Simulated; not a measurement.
Species: Pt2+. Configuration: [Xe] 4f14 5d8. All-electron calculation, scalar-relativistic Kohn-Sham, PBEsol, spin-polarised, spherical densities, finite nucleus; open shells are filled with parallel spins first (spin-orbit coupling, left out, can overturn this in heavy ions); Fermi nuclear charge, rms radius 5.427 fm. Program: a radial shooting solver on a logarithmic mesh with Libxc functionals.

Unscreened Slater integrals over Kohn-Sham orbitals (hartree). They are taken over the spin-up orbitals.

| integral | value |
|---|---|
| F0(5d,5d) | 0.58370 |
| F2(5d,5d) | 0.30191 |
| F4(5d,5d) | 0.19935 |
| F0(5d,5p) | 0.67023 |
| F2(5d,5p) | 0.32815 |
| G1(5d,5p) | 0.39208 |
| G3(5d,5p) | 0.24220 |
| F0(5d,4f) | 0.75866 |
| F2(5d,4f) | 0.17304 |
| F4(5d,4f) | 0.079972 |
| G1(5d,4f) | 0.056611 |
| G3(5d,4f) | 0.052985 |
| G5(5d,4f) | 0.042296 |
| F0(5p,5p) | 0.81731 |
| F2(5p,5p) | 0.44028 |
| F0(5p,4f) | 1.0073 |
| F2(5p,4f) | 0.31298 |
| G2(5p,4f) | 0.12120 |
| G4(5p,4f) | 0.10191 |
| F0(4f,4f) | 1.7735 |
| F2(4f,4f) | 0.87680 |
| F4(4f,4f) | 0.55742 |
| F6(4f,4f) | 0.40318 |

Derived for the open shells (J is the average intra-shell exchange parameter used in DFT+U). 5d: Racah B = F2/49 - 5 F4/441 = 0.003901 hartree, C = 35 F4/441 = 0.01582 hartree, C/B = 4.06, F4/F2 = 0.660, J = (F2 + F4)/14 = 0.03580 hartree.

Cost: the run behind this took 0.29 s of wall time on one thread (processor not recorded).
